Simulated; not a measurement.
Reactions of `CC[Si](O)(O)OC`.

Computed with an electronic-structure code on PBE0-D4/def2-TZVP structures; ΔE is electronic, products minus reactants. CCSD(T)/CBS adds triple-zeta CCSD(T) − MP2 to the extrapolated MP2 energy (def2 sets, frozen cores). This one scheme is used for every species, atoms too. Open shells (•) are unrestricted, without spin–orbit coupling. Spin–orbit coupling would lower the free atoms: a little for C, O, Si. Each species was taken in one conformer, which may not be the lowest.

Question: Order these by ΔE at CCSD(T)/CBS, lowest first. (Estimate.)
A. `CC[Si](O)(O)OC` + H₂ → `CC[SiH](O)O` + CH₃OH
B. `CC[Si](O)(O)OC` + H₂O → `CO[Si](O)(O)O` + `CC`
C. `CC[Si](O)(O)OC` + NH₃ → `CO[Si](N)(O)O` + `CC`
D. `CC[Si](O)(O)OC` + `[OH][AlH2]` → `CC[O][AlH2]` + `CO[SiH](O)O`
E. `CC[Si](O)(O)OC` → 3 C• + 10 H• + 3 O• + Si•
F. `CC[Si](O)(O)OC` + `[NH2][AlH2]` → `CC[NH][AlH2]` + `CO[SiH](O)O`
G. `CC[Si](O)(O)OC` + `NC(N)=O` → `CO[Si](N)(O)O` + `CCC(N)=O`
H. `CC[Si](O)(O)OC` + `O[SiH3]` → `CO[Si](O)(O)O[SiH3]` + `CC`

Answer: H (-1.45 eV), B (-1.14 eV), C (-0.73 eV), G (-0.56 eV), F (+0.77 eV), D (+0.91 eV), A (+1.07 eV), E (+70.99 eV).

Largest T1 diagnostic: 0.014, for `NC(N)=O`.

Wall times of runs on species here: PBE0-D4/def2-TZVP vibrational analysis (15 runs), 0.15 s to 3.7 min each. They ran on 2 to 4 threads of various AMD EPYC and Arm Neoverse processors (where recorded). Some shared hosts; development build.
